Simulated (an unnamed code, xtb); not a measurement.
One start relaxed at several levels (xtb for GFN2-xTB, else the unnamed code in def2-TZVP; the unnamed code runs restricted): C2H11NSi2 (intended: SMILES C[SiH2][SiH2]CN), positions of C1 and Si2 exchanged.

```xyz
16

C     -0.1373    -1.2968     0.2360
Si    -0.3803    -2.0860     1.9093
Si     0.3346     0.8698     0.5031
C      0.6132     1.6750    -1.1632
N     -0.6215     1.6635    -1.9382
H     -0.6145    -3.1625     1.7794
H      0.5482    -1.9785     2.5068
H     -1.2189    -1.5854     2.4354
H     -1.3682    -1.4359    -0.5559
H      0.9758    -1.9562    -0.4621
H     -0.7809     1.5349     1.1923
H      1.5547     0.9967     1.3134
H      0.9359     2.7241    -0.9927
H      1.4172     1.1329    -1.7071
H     -0.4557     2.2226    -2.8060
H     -0.8023     0.6819    -2.2507
```
Charge 0, spin multiplicity 1.

Bonds are judged by distance (1.2 times the sum of covalent radii, 1.32 for bridging hydrogen, 1.5 where pieces are held stiffly; atoms across a flat four-ring of two O, N, S or halogen bridges, and doubly bridged s-block atoms, are not joined).

```csv
level,first stationary point,lowering from it (kcal/mol),final structure,point group,C–N bonds (Å),C–Si bonds (Å),C–H bonds (Å),lowest mode (cm⁻¹),"rough cost (core-s, shared machine)"
GFN2-xTB,minimum,0.0,NC[SiH2]C[SiH3],C1,1.459,1.898 to 1.911,1.091 to 1.102,42,-
PBE,minimum,0.0,NC[SiH2]C[SiH3],C1,1.472,1.884 to 1.899,1.103 to 1.111,40,900
B3LYP (VWN5),minimum,0.0,NC[SiH2]C[SiH3],C1,1.471,1.880 to 1.894,1.095 to 1.102,44,2000
```

GFN2-xTB: Another start of this set ends 0.84 kcal/mol lower at this level (NCC[SiH2][SiH3]; C1).
PBE: Another start of this set ends 1.89 kcal/mol lower at this level (the intended structure, SMILES C[SiH2][SiH2]CN; C1).
B3LYP (VWN5): The intended structure (SMILES C[SiH2][SiH2]CN) lies 0.47 kcal/mol higher at this level.
